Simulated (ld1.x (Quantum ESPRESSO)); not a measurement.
**Ni: RRKJ pseudisation with PBE, scalar-relativistic reference atom.**

The input file (ld1.x (Quantum ESPRESSO) 7.5):

```
&input
   title='Ni', zed=28., rel=1, dft='PBE', iswitch=3,
   config='[Ar] 3d8 4s2 4p0',
   nld=3, rlderiv=1.80, eminld=-7.0, emaxld=5.0, deld=0.02
 /
 &inputp
   pseudotype=2, tm=.false., rho0=0.01, lloc=0,
   nlcc=.false.,
   file_pseudopw='Ni.UPF', file_wfcaegen='ae.wfc', file_wfcncgen='nc.wfc', file_beta='beta', file_chi='chi'
 /
3
3P  2  1   6.00   0.00  1.30  1.30  0.0
3D  3  2   8.00   0.00  1.15  1.15  0.0
4S  1  0   2.00   0.00  1.65  1.65  0.0
 &test
   configts(1)='3p6 3d8 4s2 4p0'
 /
```

Command:

```bash
ld1.x < Ni.in > Ni.out
```

Resulting log (shortened: banner, matrices, multipoles, cross overlaps and the repeated all-electron block are left out):

```
Program LD1 v.7.5
     --------------------------- All-electron run ----------------------------

     Ni
     scalar relativistic calculation

     atomic number is 28.00
     dft =PBE   lsd =0 sic =0 latt =0  beta=0.20 tr2=1.0E-14
     Exchange-correlation= PBE
                           (   1   4   3   4   0   0   0)
     mesh =1195 r(mesh) =  98.77016 a.u. xmin = -7.00 dx = 0.01250
     1 Ry =  13.60569312 eV, c = 137.03599908

     n l     nl                  e(Ry)          e(Ha)          e(eV)
     1 0     1S 1( 2.00)      -603.5861      -301.7930     -8212.2067
     2 0     2S 1( 2.00)       -72.1633       -36.0817      -981.8319
     2 1     2P 1( 6.00)       -62.0831       -31.0415      -844.6830
     3 0     3S 1( 2.00)        -8.1627        -4.0813      -111.0590
     3 1     3P 1( 6.00)        -5.2469        -2.6235       -71.3877
     3 2     3D 1( 8.00)        -0.6522        -0.3261        -8.8739
     4 0     4S 1( 2.00)        -0.4147        -0.2074        -5.6426
     4 1     4P 1( 0.00)        -0.0900        -0.0450        -1.2251

     final scf error:  5.8E-15 reached in  36 iterations

     Etot =   -3041.077413 Ry,   -1520.538706 Ha,  -41375.966038 eV

     Ekin =    3083.311555 Ry,    1541.655777 Ha,   41950.590818 eV
     Encl =   -7298.922555 Ry,   -3649.461277 Ha,  -99306.900411 eV
     Eh   =    1300.991314 Ry,     650.495657 Ha,   17700.888570 eV
     Exc  =    -126.457726 Ry,     -63.228863 Ha,   -1720.545015 eV

     normalization and overlap integrals

     s(1S/1S) =  1.000000  <r> =   0.0541  <r2> =    0.0039  r(max) =   0.0353
     s(2S/2S) =  1.000000  <r> =   0.2449  <r2> =    0.0708  r(max) =   0.2055
     s(2P/2P) =  1.000000  <r> =   0.2153  <r2> =    0.0569  r(max) =   0.1641
     s(3S/3S) =  1.000000  <r> =   0.7400  <r2> =    0.6327  r(max) =   0.6410
     s(3P/3P) =  1.000000  <r> =   0.7785  <r2> =    0.7159  r(max) =   0.6491
     s(3D/3D) =  1.000000  <r> =   1.0109  <r2> =    1.3884  r(max) =   0.6331
     s(4S/4S) =  1.000000  <r> =   2.8073  <r2> =    9.2343  r(max) =   2.2374
     s(4P/4P) =  1.000000  <r> =   4.3854  <r2> =   23.4935  r(max) =   3.1750

     ------------------------ End of All-electron run ------------------------

     --------------------- Generating NC pseudopotential ---------------------

      Generating local pot.: lloc=0, matching radius rcloc =   1.6500

      Wfc   3P  rcut= 1.307  Estimated cut-off energy=      107.32 Ry
      This function has    0 nodes for 0 < r <    1.307

      Wfc   3D  rcut= 1.153  Estimated cut-off energy=      175.52 Ry
      This function has    0 nodes for 0 < r <    1.153

     ------------------- End of pseudopotential generation -------------------

     Computing logarithmic derivative in   1.79780
     Message from routine run_pseudo:
     Warning: convergence not achieved
     Computing logarithmic derivative in   1.79780
     Computing the partial wave expansion
       no projector for channel:   0
     R is outside the sphere for l=    1 j= 0.00
     R is outside the sphere for l=    2 j= 0.00

     ---------------------- Testing the pseudopotential ----------------------

     Ni
     scalar relativistic calculation

     atomic number is 28.00   valence charge is 16.00
     dft =PBE   lsd =0 sic =0 latt =0  beta=0.20 tr2=1.0E-14
     mesh =1195 r(mesh) =  98.77016 xmin = -7.00 dx = 0.01250

     n l     nl             e AE (Ry)        e PS (Ry)    De AE-PS (Ry)
     2 1     3P   1( 6.00)       -5.24690       -5.24690       -0.00000
     3 2     3D   1( 8.00)       -0.65222       -0.65222        0.00000
     1 0     4S   1( 2.00)       -0.41473       -0.41472       -0.00000
     3 1     4P   1( 0.00)       -0.09004       -0.05659       -0.03346  !

     eps = 2.5E-12  iter =201

     Etot =   -3041.077413 Ry,   -1520.538706 Ha,  -41375.966038 eV
     Etotps =  -250.329988 Ry,    -125.164994 Ha,   -3405.913001 eV

     Ekin =     170.608533 Ry,      85.304267 Ha,    2321.247348 eV
     Encl =    -401.151023 Ry,    -200.575511 Ha,   -5457.937710 eV
     Ehrt =     220.968809 Ry,     110.484405 Ha,    3006.433807 eV
     Ecxc =     -27.151811 Ry,     -13.575905 Ha,    -369.419203 eV
     Epseu=    -213.604498 Ry,    -106.802249 Ha,   -2906.237243 eV

     ---------------------- End of pseudopotential test ----------------------
```

Generation and configuration tests took about 5.5 s on one core of a shared server CPU.
